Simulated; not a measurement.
Species: Fr. Configuration: [Rn] 7p1 (not the ground configuration).

Calculated with a radial shooting solver on a logarithmic mesh with Libxc functionals: Dirac Kohn-Sham, PBE, spin-unpolarised, spherical densities, finite nucleus; open shells fill j = l - 1/2 first; Fermi nuclear charge, rms radius 5.6951 fm.

Energy parts (eV):
total: -661735.66
kinetic: 787773.07
electron-nucleus: -1688538.65
Hartree: 250807.32
exchange-correlation: -11777.40

Orbitals (lengths in bohr, moments of r in powers of bohr; r(90%) holds 90 % of the orbital's charge):
1s1/2: occ. 2; eigenvalue (eV) -101101.8; r(90%) 0.0273; <r^4> 2.628e-07; small-component weight 1.12e-01
2s1/2: occ. 2; eigenvalue (eV) -18479.29; r(90%) 0.0969; <r^4> 0.00003665; small-component weight 2.61e-02
2p1/2: occ. 2; eigenvalue (eV) -17797.88; r(90%) 0.0843; <r^4> 0.00002126; small-component weight 2.62e-02
2p3/2: occ. 4; eigenvalue (eV) -14889.13; r(90%) 0.0970; <r^4> 0.00003694; small-component weight 2.26e-02
3s1/2: occ. 2; eigenvalue (eV) -4558.333; r(90%) 0.236; <r^4> 0.001311; small-component weight 8.87e-03
3p1/2: occ. 2; eigenvalue (eV) -4246.429; r(90%) 0.227; <r^4> 0.001122; small-component weight 8.83e-03
3p3/2: occ. 4; eigenvalue (eV) -3586.434; r(90%) 0.251; <r^4> 0.001681; small-component weight 7.78e-03
3d3/2: occ. 4; eigenvalue (eV) -3077.943; r(90%) 0.226; <r^4> 0.001082; small-component weight 7.67e-03
3d5/2: occ. 6; eigenvalue (eV) -2940.389; r(90%) 0.233; <r^4> 0.001218; small-component weight 7.40e-03
4s1/2: occ. 2; eigenvalue (eV) -1103.372; r(90%) 0.502; <r^4> 0.02757; small-component weight 3.14e-03
4p1/2: occ. 2; eigenvalue (eV) -964.8520; r(90%) 0.507; <r^4> 0.02852; small-component weight 3.04e-03
4p3/2: occ. 4; eigenvalue (eV) -797.9009; r(90%) 0.557; <r^4> 0.04155; small-component weight 2.64e-03
4d3/2: occ. 4; eigenvalue (eV) -573.2331; r(90%) 0.572; <r^4> 0.04555; small-component weight 2.43e-03
4d5/2: occ. 6; eigenvalue (eV) -542.1649; r(90%) 0.587; <r^4> 0.05074; small-component weight 2.33e-03
4f5/2: occ. 6; eigenvalue (eV) -248.4941; r(90%) 0.618; <r^4> 0.06264; small-component weight 1.98e-03
4f7/2: occ. 8; eigenvalue (eV) -240.8753; r(90%) 0.626; <r^4> 0.06618; small-component weight 1.94e-03
5s1/2: occ. 2; eigenvalue (eV) -221.7133; r(90%) 1.06; <r^4> 0.5632; small-component weight 9.31e-04
5p1/2: occ. 2; eigenvalue (eV) -170.7966; r(90%) 1.13; <r^4> 0.7096; small-component weight 8.42e-04
5p3/2: occ. 4; eigenvalue (eV) -135.0446; r(90%) 1.25; <r^4> 1.059; small-component weight 7.10e-04
5d3/2: occ. 4; eigenvalue (eV) -61.4264; r(90%) 1.50; <r^4> 2.185; small-component weight 5.23e-04
5d5/2: occ. 6; eigenvalue (eV) -56.4633; r(90%) 1.55; <r^4> 2.494; small-component weight 4.94e-04
6s1/2: occ. 2; eigenvalue (eV) -29.4239; r(90%) 2.53; <r^4> 18.03; small-component weight 1.91e-04
6p1/2: occ. 2; eigenvalue (eV) -16.7429; r(90%) 2.99; <r^4> 34.92; small-component weight 1.40e-04
6p3/2: occ. 4; eigenvalue (eV) -12.1580; r(90%) 3.42; <r^4> 60.27; small-component weight 1.07e-04
7p1/2: occ. 1; eigenvalue (eV) -1.3201; r(90%) 11.0; <r^4> 6311; small-component weight 8.21e-06
7p3/2: occ. 0; eigenvalue (eV) -1.1035; r(90%) 12.1; <r^4> 9025; small-component weight 6.68e-06

The highest occupied level is 7p1/2 at -1.320 eV. The electron density at the nucleus is 4.087e+06 e/bohr^3. The density falls to 0.001 e/bohr^3 at r = 4.48 bohr. Summed over all electrons, <r^2> = 129.2 bohr^2, which gives a Langevin (diamagnetic) susceptibility term of -102 x 10^-6 cm^3/mol.

The run behind this needed 0.2 s on one thread (processor not recorded).
